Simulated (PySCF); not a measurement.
H$_{4}$Sn, charge +1, doublet, geometry from GFN2-xTB (such geometries of metal compounds can be far from the true shape) (a state made from the parent by changing its charge; the spin is typed, not shown lowest) (core potentials on Sn), with bond 2-1 at 1.3 times its length.

The PySCF input:
```python
from pyscf import gto, scf, dft

mol = gto.Mole()
mol.atom = '''
    Sn   -0.000000    0.000000    0.000000
    H    -1.086230    1.652160   -1.085108
    H    -0.209306   -1.210320   -1.225304
    H    -0.186072   -1.062305    1.359021
    H     1.230939    1.001732    0.700982
'''
mol.basis = 'def2-sv(p)'
mol.ecp = {'Sn': 'def2-sv(p)'}
mol.charge = 1
mol.spin = 1
mol.verbose = 4
mol.build()

mf = dft.UKS(mol)
mf.xc = 'pbe0'
mf.kernel()
```

Q: Estimate the HOMO energy that PBE0/def2-SV(P) in PySCF returns for this input.

A: -14.58 eV

Q: What total energy does PBE0/def2-SV(P) give?

A: -216.2310 Eh

Q: What number of basis functions does PBE0/def2-SV(P) give?

A: 34

Q: Estimate the nuclear repulsion energy that PBE0/def2-SV(P) returns for this input.

A: 26.3569 Eh

Q: Predict the Mulliken (on the basis functions themselves) charges in atom order from PBE0/def2-SV(P).

A: Sn1 0.42, H2 0.19, H3 0.15, H4 0.09, H5 0.15

Q: What <S^2> does PBE0/def2-SV(P) give?

A: 0.782

These values belong to the state on which the SCF converged, which isn't shown to be the lowest.
